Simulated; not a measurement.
The polonium ion Po43+, 41 electrons, occupied as [Kr] 4d5.

All-electron calculation, Dirac Kohn-Sham, BLYP, spin-unpolarised, spherical densities, finite nucleus; open shells fill j = l - 1/2 first; Fermi nuclear charge, rms radius 5.5628 fm. Program: a radial shooting solver on a logarithmic mesh with Libxc functionals.

Energy parts (hartree):
total: -21043.8278
kinetic: 24905.7012
electron-nucleus: -50291.2778
Hartree: 4668.6197
exchange-correlation: -326.8708

Orbitals (lengths in bohr, moments of r in powers of bohr):
\begin{tabular}{lrrr}
orbital & occ. & eigenvalue (hartree) & <r^2> \\ \hline
1s1/2 & 2 & -3492.787 & 0.0003358 \\
2s1/2 & 2 & -690.2542 & 0.005017 \\
2p1/2 & 2 & -666.7003 & 0.003515 \\
2p3/2 & 4 & -576.4034 & 0.004690 \\
3s1/2 & 2 & -221.5494 & 0.03189 \\
3p1/2 & 2 & -211.0251 & 0.02885 \\
3p3/2 & 4 & -190.2868 & 0.03477 \\
3d3/2 & 4 & -173.2646 & 0.02631 \\
3d5/2 & 6 & -168.8642 & 0.02789 \\
4s1/2 & 2 & -98.76186 & 0.1308 \\
4p1/2 & 2 & -94.13128 & 0.1288 \\
4p3/2 & 4 & -87.64735 & 0.1479 \\
4d3/2 & 4 & -80.30192 & 0.1401 \\
4d5/2 & 1 & -78.94708 & 0.1454 \\
\end{tabular}

The highest occupied level is 4d5/2 at -2148.3 eV. Summed over all electrons, <r^2> = 2.386 bohr^2, which gives a Langevin (diamagnetic) susceptibility term of -1.89 x 10^-6 cm^3/mol. For comparison, the ionisation energy in NIST's Atomic Spectra Database is 2177 eV (theoretical). In exact Kohn-Sham theory the highest level is minus the ionisation energy; the functional's error, spin-orbit coupling or QED terms that a run lacks, the filling of open shells and the uncertainty of a tabulated value can all part the two. The electron density at the nucleus is 3.219e+06 e/bohr^3. The density falls to 0.001 e/bohr^3 at r = 0.97 bohr.

Beside tabulated values, note that spin-unpolarised runs miss the spin-polarisation part of the exchange energy of open shells.

Time and hardware: the calculation behind this took 0.09 s (wall time) on one thread (processor not recorded).
